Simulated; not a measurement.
The first iterations of a band of CH₅F₂NTi (10 atoms, charge 0, multiplicity 1).

Computed with an electronic-structure code, RKS BLYP-D4/def2-SVP.

```json
{
 "movable images": "5",
 "climbing image": "yes",
 "spring": "5.0 eV/Å²",
 "optimiser": "quadratic models (default)",
 "start path": "through a guess of the saddle point",
 "force threshold": "0.05 eV/Å",
 "iteration limit": "60",
 "end points": "relaxed"
}
```

Initial state:

```xyz
10
Properties=species:S:1:pos:R:3
Ti -0.477 0.358 0.601
C 1.476 -0.189 0.104
N -1.489 -0.174 -0.885
H -1.707 0.421 -1.694
F -0.450 2.116 0.763
F -0.886 -0.595 2.030
H 1.541 -1.285 -0.053
H 2.143 0.104 0.944
H 1.799 0.330 -0.822
H -1.950 -1.086 -0.989
```

Final state:

```xyz
10
Properties=species:S:1:pos:R:3
Ti -0.829 0.200 0.635
C 1.422 -0.138 -0.367
N -1.970 -0.112 -0.569
H 0.488 -0.271 -0.980
F -0.774 1.928 1.137
F -0.841 -1.013 1.964
H 1.475 -0.850 0.481
H 1.550 0.906 -0.018
H 2.236 -0.376 -1.075
H -2.758 -0.274 -1.208
```

| iteration | highest image above the first end (eV) | largest band force component (eV/Å) |
| --- | --- | --- |
| 1 | 6.013 | 31.826 |
| 2 | 1.734 | 4.561 |
| 3 | 1.538 | 1.875 |
| 4 | 1.407 | 2.377 |
| 5 | 1.373 | 0.827 |

Question: Does the band converge within its limit, and where does its top end?

Answer: It converged. It ended after 17 iterations with the highest image 1.489 eV above the first end. A vibrational analysis at the climbing image gives one clearly imaginary mode, 1305i cm⁻¹: a first-order saddle point. The orbitals stay closed-shell, which can raise the energy where a bond breaks towards radicals; this wasn't checked here.

Run time: 3 min on 2 threads of Intel(R) Xeon(R) 6975P-C (Granite Rapids) (shared host), peak memory 0.19 GiB.
